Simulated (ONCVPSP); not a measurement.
**Es: ONCV pseudisation with BLYP, fully relativistic reference atom.**

ONCVPSP 4.0.1 input, shortened (lines: element, Z, core and valence counts, functional; n l f; lmax; l rc ep ncon nbas qcut; lloc lpopt rc5 dvloc0; l nproj debl; icmod fcfact rcfact), BLYP, fully relativistic:

```
  Es 99.00   14    3  -106131      upf
    1    0    2.00
    2    0    2.00
    2    1    6.00
    3    0    2.00
    3    1    6.00
    3    2   10.00
    4    0    2.00
    4    1    6.00
    4    2   10.00
    4    3   14.00
    5    0    2.00
    5    1    6.00
    5    2   10.00
    5    3   10.00
    6    0    2.00
    6    1    6.00
    6    2    1.00
    2
    0    1.80    0.00    4    8    8.60
    1    1.95    0.00    4    9    6.60
    2    2.95    0.00    4    8    5.80
    0    5    1.80    0.00
    0    0    1.00
    1    2    0.70
    2    1    2.20
    3    2.50    1.70
```

Open shells are filled in proportion to 2j + 1.

All-electron outer shells of the reference configuration (BLYP, scalar-relativistic, ld1.x):

| shell | level (eV) | outermost node (bohr) | outermost maximum (bohr) |
| --- | --- | --- | --- |
| 6p | -41.86 | 0.77 | 1.41 |
| 5f | -23.23 | 0.38 | 0.84 |
| 6d | -14.61 | 0.92 | 2.05 |

Question: Is a potential produced?

Answer: No. ONCVPSP 4.0.1 stopped with "ERROR pspot: first pseudo wave function has node, program will stop": the optimised pseudo-wave of the first projector has a node, so the radial equation cannot be inverted for a potential. It happened in the s channel.

Cost: the ONCVPSP run behind this lasted 0.31 s of wall time on one thread (processor not recorded).
